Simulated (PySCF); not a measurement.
## SiAt: from constants to spectrum

UHF-CCSD(T) constants of SiAt, ²Π (doublet), unpaired electrons π ↑ (basis Si def2-TZVPP, At def2-TZVPP with ECP60; scalar-relativistic core potentials; PySCF 2.14; masses 27.9769 and 209.9871 u):

```
ωe              : 333.5 cm⁻¹
ωexe            : 0.967 cm⁻¹
Be              : 0.10566 cm⁻¹
αe              : 0.000443 cm⁻¹
D (centrifugal) : 4.24e-08 cm⁻¹
De to Si + At   : 2.85 eV
```

(1) Give the vibrational terms G(v) and spacings up to v = 6.

(2) How well does the Morse estimate ωe²/(4ωexe) reproduce De, and what is D0?

Correlated steps freeze 9 core orbitals. Spin–orbit coupling is left out, which matters for elements this heavy, above all for dissociation energies. The state was picked by a PBE0 search and need not be the measured ground state.

## Answers

(1) G(v) = ωe(v+½) − ωexe(v+½)².

```
v  G(v) (cm⁻¹)  G(v) − G(v−1)  Bv (cm⁻¹)
0        166.5                    0.1054
1        498.1          331.6     0.1050
2        827.7          329.6     0.1046
3       1155.4          327.7     0.1041
4       1481.2          325.8     0.1037
5       1805.0          323.8     0.1032
6       2126.9          321.9     0.1028
```

(2) It gives 3.57 eV, 125 % of the computed De. D0 = De − G(0) = 2.85 − 0.02 = 2.83 eV.
